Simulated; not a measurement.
Species: Sg X. Configuration: [Rn] 5f11 (the NIST ground configuration). All-electron calculation, Dirac Kohn-Sham, PBE, spin-unpolarised, spherical densities, point nucleus; open shells are shared between the two j in proportion to 2j + 1. Program: a radial shooting solver on a logarithmic mesh with Libxc functionals.

Normalised radial functions P(r) = r R(r) (large component), r in bohr:

r            6s1/2    5f5/2
0.0007295   0.1067   0.0000
0.000973    0.1234   0.0000
0.001287    0.1403   0.0000
0.001717    0.1573   0.0000
0.00229     0.1718   0.0000
0.003055    0.1808   0.0000
0.004074    0.1796   0.0000
0.005434    0.1623   0.0001
0.00719     0.1238   0.0002
0.009589    0.0569   0.0004
0.01279    -0.0374   0.0011
0.01706    -0.1461   0.0030
0.02275    -0.2367   0.0077
0.03035    -0.2564   0.0191
0.04047    -0.1523   0.0451
0.05355     0.0685   0.0977
0.07142     0.3067   0.1985
0.09526     0.3374   0.3588
0.1271      0.0212   0.5554
0.1695     -0.4121   0.6925
0.226      -0.4171   0.6088
0.2991      0.1675   0.2016
0.3989      0.6944  -0.4664
0.532       0.3208  -1.0597
0.7096     -0.6710  -1.2440
0.9464     -1.2150  -0.9979
1.262      -0.9428  -0.5752
1.67       -0.4115  -0.2367
2.228      -0.0930  -0.0602
2.971      -0.0095  -0.0082
3.963      -0.0003  -0.0005

6s1/2: eigenvalue -221.56 eV, 5 radial nodes at r = 0.0115, 0.0496, 0.129, 0.280, 0.587 bohr, <r> = 1.03 bohr, 90 % of the charge inside 1.44 bohr. 5f5/2: eigenvalue -168.71 eV, 1 radial node at r = 0.328 bohr, <r> = 0.795 bohr, 90 % of the charge inside 1.20 bohr.

Time and hardware: the calculation behind this needed 0.27 s (wall time) on one thread (processor not recorded).
